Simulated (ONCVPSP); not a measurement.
# Mg (Z = 12): ONCV pseudisation with PBE, scalar-relativistic reference atom.

Input for ONCVPSP 4.0.1:

```
# ATOM AND REFERENCE CONFIGURATION
# atsym  z   nc   nv     iexc    psfile
  Mg 12.00    2    1        4      upf
#
#   n    l    f
    1    0    2.00
    2    0    2.00
    2    1    6.00
#
# PSEUDOPOTENTIAL AND OPTIMIZATION
# lmax
    1
#
#   l,   rc,      ep,       ncon, nbas, qcut
    0    0.95    0.02    4    9    8.30
    1    0.95    0.00    4    8   17.50
#
# LOCAL POTENTIAL
# lloc, lpopt,  rc(5),   dvloc0
    4    5    0.70   -1.00
#
# VANDERBILT-KLEINMAN-BYLANDER PROJECTORs
# l, nproj, debl
    0    3    0.60
    1    2    1.80
#
# MODEL CORE CHARGE
# icmod, fcfact, rcfact
    3    3.00    1.45
#
# LOG DERIVATIVE ANALYSIS
# epsh1, epsh2, depsh
   -4.00    5.00    0.02
#
# OUTPUT GRID
# rlmax, drl
    6.00    0.01
#
# TEST CONFIGURATIONS
# ncnf
    4
# nvcnf
#   n    l    f
    2
    2    1    6.00
    3    0    2.00
#
    2
    2    1    6.00
    3    0    1.00
#
    2
    2    1    6.00
    3    0    1.50
#
    2
    2    1    6.00
    3    1    1.00
#
```

Command:

```bash
oncvpsp.x < Mg.dat > Mg.out
```

The program printed (shortened: citation, most of the input echo, consistency checks and plot data are left out):

```
ONCVPSP  (Optimized Norm-Conservinng Vanderbilt PSeudopotential)
scalar-relativistic version 4.0.1

#   n    l    f        energy (Ha)
    1    0    2.00    -4.7046863E+01
    2    0    2.00    -3.6737686E+00
    2    1    6.00    -2.4513764E+00

Reference configufation results
  iterations    21
  all-electron total energy (Ha)   -1.99435128D+02

Begin loop to  construct optimized pseudo wave functions
and semi-local pseudopoentials for all angular momenta

   Wellstate for l =  0  n =  4
     eigenvalue =   0.0200
     asymptotic potential =   0.5200
     half-point radius =  4.6047

   Wellstate for l =  0  n =  4
     eigenvalue =   0.6200
     asymptotic potential =   1.1200
     half-point radius =  2.8249

   Wellstate for l =  0  n =  5
     eigenvalue =   1.2200
     asymptotic potential =   1.7200
     half-point radius =  3.9514

Calculating optimized projector #   1

 for l=   0

    Fraction of norm inside rc  0.019313
    Optimizing pswf for qcut=   8.31 a_B^-1,  ecut=  34.49 Ha
    Residual kinetic energy error=  2.09D-03 Ha
 ERROR pspot:  first pseudo wave function has node,          program will stop
 ERROR pspot: try changing psp parameters for this l
```

The run stopped because the optimised pseudo-wave of the first projector has a node, so the radial equation cannot be inverted for a potential.

The run took about 0.51 s on one core of a shared server CPU.
